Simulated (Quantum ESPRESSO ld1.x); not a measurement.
Fr25+, 62 electrons, occupied as [Kr] 4d10 4f14 5s2.

All-electron calculation, non-relativistic Kohn-Sham, LDA (Slater exchange, VWN5 correlation), spin-unpolarised, spherical densities, point nucleus; relativity is left out, which matters for an element this heavy. Program: ld1.x of Quantum ESPRESSO 7.5.

Energy parts (eV):
part                       energy
total                  -604570.00
kinetic                 604417.25
electron-nucleus      -1395934.89
Hartree                 196863.75
exchange-correlation     -9916.12

Orbitals (lengths in bohr, moments of r in powers of bohr):
orbital	occ.	eigenvalue (eV)	<1/r>	<r>
1s	2	-89992.968	86.40	0.01740
2s	2	-15925.503	20.44	0.07295
2p	6	-15402.274	20.49	0.06154
3s	2	-4377.383	8.008	0.1824
3p	6	-4124.020	7.973	0.1732
3d	10	-3650.032	7.919	0.1503
4s	2	-1498.283	3.609	0.3907
4p	6	-1383.558	3.535	0.3907
4d	10	-1170.281	3.386	0.3879
4f	14	-877.140	3.146	0.3759
5s	2	-715.110	1.832	0.7493

The highest occupied level is 5s at -715.11 eV. The density falls to 0.001 e/bohr^3 at r = 1.53 bohr. Summed over all electrons, <r^2> = 7.240 bohr^2, which gives a Langevin (diamagnetic) susceptibility term of -5.73 x 10^-6 cm^3/mol. Virial ratio -V/T = 2.00025. For comparison, the ionisation energy in NIST's Atomic Spectra Database is 810 eV (theoretical). In exact Kohn-Sham theory the highest level is minus the ionisation energy, but local and semilocal functionals leave it too shallow, through self-interaction and a potential that decays too fast; potentials with the right tail come closer.

The run behind this took 1.1 s on one thread (processor not recorded).
